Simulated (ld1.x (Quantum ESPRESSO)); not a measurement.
## An all-electron radial function and its pseudo partner (astatine (At))

Columns: radius, all-electron u(r) and pseudo u(r) of the 5d shell (level -48.71 eV) of astatine in the configuration [Xe] 4f14 5d10 6s2 6p4; LDA (PZ), scalar-relativistic, PAW scheme, ld1.x (Quantum ESPRESSO) 7.5.

```
r (bohr)  all-electron  pseudo
   0.105        0.3810  0.0038
   0.210       -0.2489  0.0291
   0.315       -0.5667  0.0919
   0.420       -0.3051  0.1982
   0.525        0.1582  0.3426
   0.630        0.5769  0.5093
   0.735        0.8662  0.6758
   0.840        1.0239  0.8185
   0.945        1.0778  0.9180
   1.050        1.0603  0.9632
   1.155        0.9988  0.9542
   1.260        0.9135  0.9002
   1.365        0.8181  0.8171
   1.470        0.7216  0.7223
   1.575        0.6292  0.6293
   1.680        0.5439  0.5439
   1.785        0.4669  0.4669
   1.890        0.3986  0.3986
   1.995        0.3389  0.3389
   2.100        0.2870  0.2870
   2.205        0.2424  0.2424
   2.310        0.2043  0.2043
   2.415        0.1717  0.1717
   2.520        0.1441  0.1441
   2.625        0.1208  0.1208
   2.730        0.1011  0.1011
```

Problem. How many radial nodes do the two functions have?

Solution. The all-electron 5d function has n − l − 1 = 2; the pseudo-wave has 0, since the states of the same l below it are removed with the core.

Problem. At about which radius was the pseudo-wave matched?

Solution. 1.60 bohr, where the columns begin to agree (steps of 0.10 bohr).

Problem. Where does each function peak?

Solution. Outermost all-electron maximum near 0.94 bohr, pseudo maximum near 1.05 bohr (to the table’s step).

Problem. Is the pseudo-wave norm-conserving?

Solution. No, it belongs to a PAW set: the norm inside the radius is not constrained, and the difference is carried by the augmentation charge.

The run behind this needed 2.9 s (wall time) on one thread (processor not recorded).
